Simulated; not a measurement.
Results of a calculation; reference values are marked as such.
All-electron atom: Db X in [Rn] 5f10.

Code: a radial shooting solver on a logarithmic mesh with Libxc functionals. Model: Dirac Kohn-Sham, PBEsol, spin-unpolarised, spherical densities, point nucleus; open shells fill j = l - 1/2 first.

Energy parts (eV):
| part | energy |
|---|---|
| total | -1081979.78 |
| kinetic | 1465832.89 |
| electron-nucleus | -2910754.96 |
| Hartree | 379356.84 |
| exchange-correlation | -16414.56 |

Orbitals (lengths in bohr, moments of r in powers of bohr; <r^-3> diverges for s and p1/2):
orbital  occ.  eigenvalue (eV)  <r^-3>  small-component weight
1s1/2       2        -161913.9       -                1.76e-01
2s1/2       2        -32022.89       -                4.28e-02
2p1/2       2        -30977.02       -                4.29e-02
2p3/2       4        -23387.99   57730                3.38e-02
3s1/2       2        -8522.817       -                1.49e-02
3p1/2       2        -8054.601       -                1.49e-02
3p3/2       4        -6246.154   15200                1.22e-02
3d3/2       4        -5558.957    2741                1.21e-02
3d5/2       6        -5227.292    1928                1.15e-02
4s1/2       2        -2445.840       -                5.69e-03
4p1/2       2        -2228.592       -                5.58e-03
4p3/2       4        -1726.533    4314                4.54e-03
4d3/2       4        -1399.324   751.5                4.32e-03
4d5/2       6        -1313.390   511.2                4.09e-03
4f5/2       6        -882.5721   135.8                3.75e-03
4f7/2       8        -858.0049   124.5                3.65e-03
5s1/2       2        -699.2938       -                2.07e-03
5p1/2       2        -607.2102       -                1.95e-03
5p3/2       4        -469.7788    1177                1.55e-03
5d3/2       4        -338.2241   181.9                1.33e-03
5d5/2       6        -317.8649   121.5                1.25e-03
6s1/2       2        -217.2525       -                6.11e-04
6p1/2       2        -185.2128       -                5.37e-04
5f5/2       6        -165.8794   22.54                8.56e-04
5f7/2       4        -161.9357   20.38                8.27e-04
6p3/2       4        -154.8688   258.2                4.15e-04
6d3/2       0        -113.9653   33.45                3.07e-04
6d5/2       0        -110.2165   22.63                2.91e-04
7s1/2       0         -98.5684       -                2.10e-04

The highest occupied level is 6p3/2 at -154.87 eV. The density falls to 0.001 e/bohr^3 at r = 2.60 bohr. Summed over all electrons, <r^2> = 31.55 bohr^2, which gives a Langevin (diamagnetic) susceptibility term of -25 x 10^-6 cm^3/mol. For comparison, the ionisation energy in NIST's Atomic Spectra Database is 172 eV (theoretical). In exact Kohn-Sham theory the highest level is minus the ionisation energy, but local and semilocal functionals leave it too shallow, through self-interaction and a potential that decays too fast; potentials with the right tail come closer.

Beside tabulated values, note that spin-unpolarised runs miss the spin-polarisation part of the exchange energy of open shells.

Timing: the calculation behind this took 0.29 s on one thread (processor not recorded).
